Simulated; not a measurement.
Values are calculated unless marked as measured or tabulated.
Am LXXXV, configuration [Ne] 3s1 (the NIST ground configuration). Code: a radial shooting solver on a logarithmic mesh with Libxc functionals. Model: Dirac Kohn-Sham, LDA (Slater exchange, Perdew-Wang correlation), spin-unpolarised, spherical densities, finite nucleus; Fermi nuclear charge, rms radius 5.9048 fm.

Normalised radial functions P(r) = r R(r) (large component), r in bohr:

```
   r/bohr * 2s1/2, o 2p1/2 (the largest magnitude, 4.39, reaches the edge; | marks zero, & curves that meet)
 0.001535                             | o       *
 0.002097                             |  o        *
 0.002888                             |   o        *
 0.003977                             |    o         *
 0.005477                             |      o       *
 0.007483                             |         o   *
  0.01031                             |         *   o
  0.01419                             |  *              o
  0.01954                      *      |                      o
   0.0267            *                |                         o
  0.03677    *                        |                          o
  0.05063  *                          |                      o
  0.06973         *                   |               o
  0.09526                  *          |       o
   0.1312                          *  | o
   0.1807                            *o
   0.2488                             &
   0.3399                             &
```

2s1/2: eigenvalue -31979 eV, 1 radial node at r = 0.0158 bohr, <r> = 0.0531 bohr, 90 % of the charge inside 0.0841 bohr. 2p1/2: eigenvalue -31335 eV, 0 radial nodes, <r> = 0.0427 bohr, 90 % of the charge inside 0.0725 bohr.

The calculation behind this needed 0.04 s on one thread (processor not recorded).
